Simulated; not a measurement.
Values are calculated unless marked as measured or tabulated.
Species: the palladium ion Pd7+. Configuration: [Kr] 4d3. Code: a radial shooting solver on a logarithmic mesh with Libxc functionals. Model: Dirac Kohn-Sham, BLYP, spin-unpolarised, spherical densities, point nucleus; open shells are shared between the two j in proportion to 2j + 1.

Normalised radial functions P(r) = r R(r) (large component), r in bohr:

```
   r/bohr * 4d3/2, o 5s1/2 (the largest magnitude, 1.04, reaches the edge; | marks zero, & curves that meet)
 0.002501                             *o
 0.002865                             *o
 0.003283                             * o
 0.003761                             * o
 0.004343                             * o
 0.004976                             * o
 0.005701                             * o
 0.006531                             *  o
 0.007543                             *  o
 0.008642                             *  o
 0.009901                             *  o
  0.01134                             *  o
   0.0131                             *  o
  0.01501                             *   o
   0.0172                             *  o
   0.0197                             *  o
  0.02275                             *  o
  0.02607                             *  o
  0.02986                             |*o
  0.03421                             |&
  0.03951                             o*
  0.04527                            o|*
  0.05186                           o | *
  0.05942                          o  |  *
  0.06862                        o    |  *
  0.07862                        o    |   *
  0.09007                       o     |     *
   0.1032                       o     |      *
   0.1192                        o    |        *
   0.1365                          o  |         *
   0.1564                             o           *
   0.1792                             | o          *
    0.207                             |    o        *
   0.2371                             |       o     *
   0.2717                             |        o   *
   0.3113                             |       o  *
   0.3595                             |     o*
   0.4118                             | o*
   0.4718                          &  |
   0.5406                    *o       |
   0.6243             *   o           |
   0.7153        *       o            |
   0.8195    *             o          |
   0.9388  *                   o      |
    1.084  *                          |o
    1.242     *                       |        o
    1.423         *                   |               o
     1.63             *               |                    o
    1.883                  *          |                      o
    2.157                      *      |                    o
    2.472                         *   |                o
    2.832                           * |           o
     3.27                            *|      o
    3.747                             *  o
    4.293                             *o
    4.918                             &
     5.68                             &
    6.507                             &
```

4d3/2: eigenvalue -110.73 eV, 1 radial node at r = 0.439 bohr, <r> = 1.13 bohr, 90 % of the charge inside 1.68 bohr. 5s1/2 (empty): eigenvalue -80.857 eV, 4 radial nodes at r = 0.0400, 0.159, 0.432, 1.06 bohr, <r> = 1.94 bohr, 90 % of the charge inside 2.72 bohr.

Run time: the calculation behind this took 0.14 s on one thread (processor not recorded).
